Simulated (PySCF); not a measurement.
Species: C₅H₁₀OSi.
Atom-mapped SMILES: `[CH3:1][C:2]1=[CH:3][CH2:4][Si@:5]1([CH3:6])[OH:7]`

Cartesian coordinates in Å at the GFN2-xTB level; atoms count from 1:
```xyz
17
C5H10OSi angstrom
C     -1.3883    1.2872    1.4513
C     -0.8855    0.2911    0.4631
C     -1.5802   -0.4275   -0.4241
C     -0.5696   -1.2666   -1.1637
Si     0.7908   -0.4399   -0.0717
C      2.1177    0.6399   -0.8744
O      1.6215   -1.3866    0.9713
H     -1.1458    0.9694    2.4654
H     -0.9147    2.2545    1.2880
H     -2.4678    1.4047    1.3682
H     -2.6445   -0.4357   -0.6065
H     -0.5579   -1.0702   -2.2348
H     -0.7323   -2.3370   -1.0342
H      2.6063    1.2586   -0.1304
H      2.8779    0.0263   -1.3445
H      1.6902    1.2898   -1.6292
H      1.1751   -2.0460    1.4964
```

NICS is the negative of the GIAO shielding at a point without a nucleus: at the ring centre (0) and 1 Å above and below it (1); zz is the component along the ring normal. Level: GIAO PBE0/pcSseg-1 (PySCF, non-relativistic, gas phase) on the GFN2-xTB geometry, one conformer.

Ring bond lengths (Å), with Mayer bond orders in brackets: C2–C3 1.336 (1.80), C3–C4 1.507 (1.01), C4–Si5 1.930 (0.85), Si5–C2 1.905 (0.83).

Problem. What do the NICS probes read (ppm)?

Solution. 
```
        ring                                                      type  NICS(0)  NICS(1), two faces  NICS(1)zz, two faces  rms pucker (Å)  centre to ring atoms, mean (Å)
C2–C3–C4–Si5  4-membered ring with Si; formal bonds 1 double, 3 single     -0.4         -3.5 / -2.2             1.1 / 2.8            0.00                            1.17
```

Problem. What can be read from them?

Solution. 
- C2–C3–C4–Si5: mean NICS(1)zz 2.0 ppm, near zero. C4, Si5 have four or more neighbours, so the value isn't read as a sign of a π ring current.

Problem. How shielded are the nuclei of the rings and their hydrogens (means over atoms taken as equivalent)?

Solution. 
```
atoms                      environment  σ isotropic (ppm)  principal values of the symmetric part, first atom (ppm)
   C2  fully substituted alkene carbon               24.0                                        -70.0, 12.5, 129.4
   C3                 alkene CH carbon               35.7                                        -84.8, 45.8, 146.1
   C4      sp3 carbon bound to silicon              156.9                                       139.8, 154.9, 176.0
  Si5             oxygen-bound silicon              349.0                                       327.1, 330.9, 389.1
  H11                 vinylic hydrogen              24.67                                          23.0, 24.5, 26.5
  H12               methylene hydrogen              29.98                                          27.0, 27.9, 35.1
  H13               methylene hydrogen              30.01                                          27.4, 27.5, 35.2
```

The PBE0/pcSseg-1 NMR shielding run behind this (17 atoms in its input) took 45 s (wall time) on one thread (processor not recorded).
